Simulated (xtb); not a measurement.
BrCl, charge -1, doublet, at the geometry of the source list (a state made from the parent by changing its charge; the spin is typed, not shown lowest). Base run: xtb with GFN1-xTB.

xtb was given this input:
```
$ xtb mol.xyz --gfn 1 --chrg -1 --uhf 1 --json

# file mol.xyz
2

Cl     1.06790000     0.00000000     0.00000000
Br    -1.06790000     0.00000000     0.00000000
```

Each row names what was changed in the base input (with any setting that the change needs).

```tsv
change	ΔE vs base (eV)	SCF cycles
base	0.00	8
charge = -2; multiplicity = 1	3.94	19
charge = 1; multiplicity = 2	20.66	14
charge = -1; multiplicity = 6	18.50	16
charge = 0; multiplicity = 3	7.66	10
charge = 0; multiplicity = 1	4.57	7
charge = -1; multiplicity = 4	9.17	16
```

All states are at the same geometry, so the differences are vertical. In GFN-xTB differences between charges lack an empirical shift and aren't ionisation energies, and spin states lack spin polarisation.
